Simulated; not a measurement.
Total energies of Ni diphenylporphyrin (C₃₂H₂₀N₄Ni) from the program at B3LYP-D4/def2-SVP, gas phase (1 Eh = 27.2114 eV = 2625.5 kJ/mol). The reference geometry is relaxed at r2SCAN-D4/def2-SVP.

```csv
state,geometry,energy (Eh)
charge 0 singlet,reference,-2957.86627
charge 1 doublet,reference,-2957.62050
charge -1 doublet,reference,-2957.91077
charge 0 triplet,relaxed at r2SCAN-D4/def2-SVP,-2957.85103
free C atom (triplet),–,-37.81406
free N atom (quartet),–,-54.53778
free H atom (doublet),–,-0.50126
free Ni atom (triplet),–,-1508.09369
```

B3LYP takes the VWN-RPA correlation. Single mean-field runs in def2-SVP are fitted with def2-universal-jkfit.

(1) Work out the vertical ionisation energy to the doublet.

(2) Work out the vertical electron affinity, to the doublet.

(3) Give the fundamental gap IE − EA, the Mulliken electronegativity (IE + EA)/2 and the hardness (IE − EA)/2.

(4) Which of the charge 0 states is lowest, and how far above it are the others?

(5) What is the binding energy per atom against free atoms?

(1) E(charge 1 doublet) − E(charge 0 singlet) = -2957.62050 − (-2957.86627) = 0.24577 Eh = 6.69 eV. For comparison, −ε of the highest occupied level is 5.41 eV at this level, 1.28 eV less.

(2) E(charge 0 singlet) − E(charge -1 doublet) = -2957.86627 − (-2957.91077) = 0.04450 Eh = 1.21 eV. The basis lacks diffuse functions, which makes affinities too small.

(3) From the values in Eh: IE − EA = 0.24577 − 0.04450 = 0.20127 Eh = 5.48 eV; (IE + EA)/2 = 3.95 eV; (IE − EA)/2 = 2.74 eV. The HOMO–LUMO gap of the same run is 3.10 eV, 2.38 eV smaller than the fundamental gap.

(4) The singlet. triplet: -2957.85103 − (-2957.86627) = 0.01524 Eh = 40.0 kJ/mol.

(5) Atoms: 32 × (-37.81406) + 4 × (-54.53778) + 20 × (-0.50126) + 1 × (-1508.09369) = -2946.31993 Eh. Binding: -2946.31993 − (-2957.86627) = 11.54634 Eh = 314.19 eV, or 5.51 eV for each of 57 atoms (no zero-point energy, no counterpoise term).

A triplet lies near this restricted singlet, and broken spin symmetry wasn't tried. At B3LYP-D4/def2-SVP the charge 1 doublet is spin-contaminated (final ⟨S²⟩ up to 1.01, 0.75 for a pure state). At B3LYP-D4/def2-SVP the charge -1 doublet is spin-contaminated (final ⟨S²⟩ up to 0.95, 0.75 for a pure state). At B3LYP-D4/def2-SVP the highest occupied level of the charge -1 doublet lies above zero (up to 0.10 eV). By energy differences its removal costs 1.21 eV (vertical, to the charge 0 singlet, at B3LYP-D4/def2-SVP); self-interaction error and the lack of diffuse functions both raise the level.

Time and hardware: 4 timed runs behind this (B3LYP-D4/def2-SVP single point; inputs of 57 atoms) took 19 to 29 s of wall time each, on one NVIDIA H100 GPU, with 2 threads of AMD EPYC 7R13. Launch command: `dft run in.yaml --threads 2 --pin off --events-out ev --progress --plain --max-ram 32768MiB --backend cuda --devices 0, --max-vram 18GiB`. The hosts and some GPUs were shared, so the times are rough. The program was a development build.
